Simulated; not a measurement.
Ar, configuration [Ar].

All-electron calculation, non-relativistic Kohn-Sham, PBE, spin-polarised, spherical densities, point nucleus. Program: a radial shooting solver on a logarithmic mesh with Libxc functionals.

Energy parts (Ry):
part                       energy
total                 -1054.69226
kinetic                1053.46649
electron-nucleus      -2510.10921
Hartree                 463.32216
exchange-correlation    -61.37170

Orbitals (lengths in bohr, moments of r in powers of bohr; <r^-3> diverges for s and p1/2; r(90%) holds 90 % of the orbital's charge):
[
 {"orbital": "1s", "occ.": "2", "eigenvalue (Ry)": "-228.3293", "r(90%)": "0.154", "<r>": "0.08620", "<r^-3>": "-"},
 {"orbital": "2s", "occ.": "2", "eigenvalue (Ry)": "-21.66195", "r(90%)": "0.650", "<r>": "0.4163", "<r^-3>": "-"},
 {"orbital": "2p", "occ.": "6", "eigenvalue (Ry)": "-16.88746", "r(90%)": "0.625", "<r>": "0.3774", "<r^-3>": "124.7"},
 {"orbital": "3s", "occ.": "2", "eigenvalue (Ry)": "-1.76844", "r(90%)": "2.15", "<r>": "1.413", "<r^-3>": "-"},
 {"orbital": "3p", "occ.": "6", "eigenvalue (Ry)": "-0.75602", "r(90%)": "2.65", "<r>": "1.665", "<r^-3>": "9.890"}
]

The highest occupied level is 3p at -10.286 eV. Virial ratio -V/T = 2.00116. The electron density at the nucleus is 3846 e/bohr^3.

Time and hardware: the run behind this took 0.11 s (wall time) on one thread (processor not recorded).
